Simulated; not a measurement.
The numbers below are computed, except where a source is named.
Species: Fr. Configuration: [Rn] 7s1.

Code: a radial shooting solver on a logarithmic mesh with Libxc functionals. Model: Dirac Kohn-Sham, PBE, spin-unpolarised, spherical densities, point nucleus.

Energy parts (eV):
part                       energy
total                  -662019.10
kinetic                 789968.60
electron-nucleus      -1691136.99
Hartree                 250932.07
exchange-correlation    -11782.78

Orbitals (lengths in bohr, moments of r in powers of bohr; r(90%) holds 90 % of the orbital's charge):
orbital	occ.	eigenvalue (eV)	r(90%)	<r^4>	small-component weight
1s1/2	2	-101211.4	0.0272	2.618e-07	1.12e-01
2s1/2	2	-18495.82	0.0968	0.00003655	2.61e-02
2p1/2	2	-17797.50	0.0843	0.00002126	2.62e-02
2p3/2	4	-14887.26	0.0970	0.00003695	2.26e-02
3s1/2	2	-4561.231	0.236	0.001308	8.88e-03
3p1/2	2	-4245.415	0.227	0.001122	8.83e-03
3p3/2	4	-3585.020	0.251	0.001681	7.78e-03
3d3/2	4	-3076.542	0.226	0.001082	7.67e-03
3d5/2	6	-2939.000	0.233	0.001218	7.40e-03
4s1/2	2	-1103.232	0.501	0.02752	3.14e-03
4p1/2	2	-963.6741	0.507	0.02851	3.04e-03
4p3/2	4	-796.6184	0.557	0.04156	2.64e-03
4d3/2	4	-571.9588	0.572	0.04556	2.43e-03
4d5/2	6	-540.8938	0.587	0.05075	2.33e-03
4f5/2	6	-247.2346	0.618	0.06266	1.98e-03
4f7/2	8	-239.6167	0.626	0.06620	1.94e-03
5s1/2	2	-220.7429	1.06	0.5621	9.32e-04
5p1/2	2	-169.5816	1.13	0.7096	8.42e-04
5p3/2	4	-133.8093	1.25	1.060	7.10e-04
5d3/2	4	-60.1987	1.50	2.186	5.23e-04
5d5/2	6	-55.2369	1.55	2.495	4.94e-04
6s1/2	2	-28.2539	2.54	18.10	1.92e-04
6p1/2	2	-15.5527	3.01	35.79	1.40e-04
6p3/2	4	-11.0032	3.46	63.30	1.06e-04
7s1/2	1	-2.1719	8.23	1948	1.74e-05

The highest occupied level is 7s1/2 at -2.172 eV. Summed over all electrons, <r^2> = 101.1 bohr^2, which gives a Langevin (diamagnetic) susceptibility term of -80 x 10^-6 cm^3/mol. The density falls to 0.001 e/bohr^3 at r = 4.91 bohr.

Time and hardware: the calculation behind this took 0.19 s on one thread (processor not recorded).
